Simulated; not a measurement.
`Cl[SiH2]/C=C\[Si](Cl)(Cl)Cl` + `[OH][GeH3]` → `Cl[SiH2][O][GeH3]` + `C=C[Si](Cl)(Cl)Cl`  (ligand exchange at the Si–C bond)

Gas-phase electronic energies from the program, PBE0-D4/def2-TZVP geometries. CCSD(T)/CBS adds triple-zeta CCSD(T) − MP2 to the extrapolated MP2 energy (def2 sets, frozen cores). DFT in def2-TZVPP. For Ge outer-core shells are correlated without core-valence functions, which leaves a few kJ/mol of doubt a bond. Scalar relativity is left out up to krypton. Each species was taken in one conformer, which may not be the lowest.

```tsv
level	ΔE (kcal/mol)
LDA (SPW92)	-28.4
PBE-D4	-27.4
r2SCAN-D4	-31.3
BHLYP	-35.5
HF/def2-SVP	-36.9
HF/def2-TZVPP	-38.9
CCSD/def2-TZVPP	-33.1
HF/def2-QZVPP	-39.3
```

Q: What does CCSD(T)/CBS give? (An estimate is asked.)

A: The calculation gave: -31.8 kcal/mol. The listed levels differ from it by 3.4, 4.4, 0.5, -3.7, -5.1, -7.1, -1.3, -7.5 kcal/mol.

Largest T1 diagnostic among the species: 0.011.

Leaving LDA and LC-ωPBE aside and taking each functional with its dispersion term where it has one, the values, not all of them listed here, spread over 7.0 kcal/mol, from BHLYP-D4 to revPBE-D4. From PBE to PBE0 (25 % exact exchange), in def2-TZVPP and without D4, ΔE moves by −1.7 kcal/mol.

CCSD(T)/CBS has its own doubt, a few kJ/mol and more with outer-core shells, so smaller differences from it don't rank the levels.

Wall times of runs on species here (6 to 12 atoms): revPBE-D4/def2-TZVPP single point (4 runs), 0.35 to 4.3 s each on 2 to 4 threads, plus one NVIDIA H100 GPU for one of the runs; PBE0-D4/def2-TZVP vibrational analysis (3 runs), 11 s to 7.6 min each on 2 to 4 threads. They ran on Arm Neoverse V2 or Intel Xeon 6975P-C (where recorded). Some hosts and some GPUs were shared with other jobs. The program was a development build.
